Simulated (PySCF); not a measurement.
Isomers of C6H10FO2P, one GFN2-xTB conformer each. Single-point energies are computed at PBE0/pcSseg-1 (PySCF, gas phase, no added dispersion term), electronic only.

Question: Rank them by PBE0/pcSseg-1 energy, lowest first (kcal/mol).
A. `[CH3:1][O:2][C:3](=[O:4])/[P:5]=[C:6](/[F:7])[CH:8]([CH3:9])[CH3:10]` with C1–O2–C3–O4 0°, O2–C3–P5–C6 180°, P5–C6–C8–C9 -119°
B. `[CH3:1][C:2]1=[C:3]([F:4])[P@:5]1(=[O:6])[CH2:7][CH2:8][CH2:9][OH:10]` with C3–P5–C7–C8 121°, P5–C7–C8–C9 -57°, C7–C8–C9–O10 51°, C8–C9–O10–H 76°

Answer: A (0.0), B (24.5).

As drawn, the lower has a C=O bond and a C(=O)–O unit, which the higher lacks; the higher has a three-membered ring, an O–H bond and a P=O bond, which the lower lacks. GFN2-xTB itself gives, in the same order: 0.0, 8.7. Both levels put the same isomer lowest.

Question: Which frontier levels, dipoles and rotational constants go with these structures?

Answer: 
```csv
SMILES,"HOMO (eV, PBE0/pcSseg-1)",LUMO (eV),dipole (D),"A, B, C (MHz)"
COC(=O)/P=C(/F)C(C)C,-7.24,-1.99,1.95,"2122, 631.8, 545.4"
CC1=C(F)[P@]1(=O)CCCO,-7.23,0.39,3.94,"1798, 822.8, 713.4"
```

Time and hardware: of two timed runs behind this (PBE0/pcSseg-1 NMR shielding; inputs of 20 atoms), the shorter took 39 s of wall time and the longer 60 s, on one thread of Arm Neoverse V1 or Arm Neoverse V2. The hosts were shared, so the times are rough.
